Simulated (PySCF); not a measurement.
Someone meant to run PySCF with CCSD/STO-3G on C3H10Si, charge +1, doublet, at a GFN2-xTB geometry (a state made from the parent by changing its charge; the spin is typed, not shown lowest).

Here is a job for PySCF.
```python
from pyscf import gto, scf, cc

mol = gto.M(
    atom='''
Si   -0.090040    0.195510    0.407828
C    -0.755727    1.488077   -0.856975
C     1.599965   -0.209282   -0.503925
C    -0.688291   -1.620513    0.648148
H    -0.233322    0.830026    1.724738
H    -0.711558    1.098673   -1.870788
H    -1.791306    1.694049   -0.595595
H    -0.202650    2.423421   -0.819685
H     2.166872   -0.875856    0.136537
H     1.429006   -0.679395   -1.467207
H     2.132126    0.725844   -0.638977
H    -0.640590   -2.172695   -0.286850
H    -1.720290   -1.579545    0.989420
H    -0.103407   -2.151342    1.395333
''',
    basis='sto-3g',
    charge=1,
    spin=1,
    verbose=4,
)

mf = scf.UHF(mol)
mf.max_cycle = 3
mf.kernel()

mycc = cc.CCSD(mf)
mycc.kernel()
print('E(CCSD) = %.10f' % mycc.e_tot)
```

Output, abridged:

```
SCF conv_tol = 1e-09
SCF conv_tol_grad = None
SCF max_cycles = 3
direct_scf = True
direct_scf_tol = 1e-13
number electrons alpha = 21  beta = 20
Set gradient conv threshold to 3.16228e-05
init E= -403.530774840299

cycle= 1 E= -403.348146317362  delta_E= 0.183  |g|= 0.175  |ddm|=  2.8
cycle= 2 E= -403.379418346938  delta_E= -0.0313  |g|= 0.0512  |ddm|= 0.329
cycle= 3 E= -403.383639738713  delta_E= -0.00422  |g|= 0.0246  |ddm|= 0.113
SCF not converged.
SCF energy = -403.383639738713 after 3 cycles  <S^2> = 0.76363258  2S+1 = 2.0135864

******** <class 'pyscf.cc.uccsd.UCCSD'> ********
CC2 = 0
CCSD nocc = (np.int64(21), np.int64(20)), nmo = (34, 34)
max_cycle = 50
direct = 0
conv_tol = 1e-07
conv_tol_normt = 1e-06
diis_space = 6
diis_start_cycle = 0
diis_start_energy_diff = 1e+09
Init t2, MP2 energy = -0.205562065533026
Init E_corr(UCCSD) = -0.206312049441593
cycle = 1  E_corr(UCCSD) = -0.249406740789531  dE = -0.0430946913  norm(t1,t2) = 0.0823272
cycle = 2  E_corr(UCCSD) = -0.26354035172819  dE = -0.0141336109  norm(t1,t2) = 0.0330754
cycle = 3  E_corr(UCCSD) = -0.272638406937613  dE = -0.00909805521  norm(t1,t2) = 0.01556
cycle = 4  E_corr(UCCSD) = -0.272641013786887  dE = -2.60684927e-06  norm(t1,t2) = 0.0041135
cycle = 5  E_corr(UCCSD) = -0.272592080632382  dE = 4.89331545e-05  norm(t1,t2) = 0.00230802
cycle = 6  E_corr(UCCSD) = -0.272623075226066  dE = -3.09945937e-05  norm(t1,t2) = 0.00156898
cycle = 7  E_corr(UCCSD) = -0.272618319334466  dE = 4.7558916e-06  norm(t1,t2) = 0.000729712
cycle = 8  E_corr(UCCSD) = -0.272624380576831  dE = -6.06124237e-06  norm(t1,t2) = 0.000282616
cycle = 9  E_corr(UCCSD) = -0.272629546584729  dE = -5.1660079e-06  norm(t1,t2) = 0.000108188
cycle = 10  E_corr(UCCSD) = -0.272629618520872  dE = -7.19361428e-08  norm(t1,t2) = 4.45859e-05
cycle = 11  E_corr(UCCSD) = -0.272628422734422  dE = 1.19578645e-06  norm(t1,t2) = 1.86923e-05
cycle = 12  E_corr(UCCSD) = -0.272627842926919  dE = 5.79807503e-07  norm(t1,t2) = 7.06253e-06
cycle = 13  E_corr(UCCSD) = -0.272627767495503  dE = 7.54314154e-08  norm(t1,t2) = 3.05128e-06
cycle = 14  E_corr(UCCSD) = -0.272627795044598  dE = -2.7549095e-08  norm(t1,t2) = 1.47176e-06
cycle = 15  E_corr(UCCSD) = -0.272627790614211  dE = 4.43038711e-09  norm(t1,t2) = 7.72731e-07
UCCSD converged
E(UCCSD) = -403.6562675293267  E_corr = -0.2726277906142111
E(CCSD) = -403.6562675293
```

Task: Diagnose this run.

Result: max_cycle is too small for the SCF. The run doesn't converge: `SCF not converged.`. Mend: leave the default of 50.
```diff
 mf = scf.UHF(mol)
-mf.max_cycle = 3
 mf.kernel()
```
The mended run converges to -403.65629 Eh.
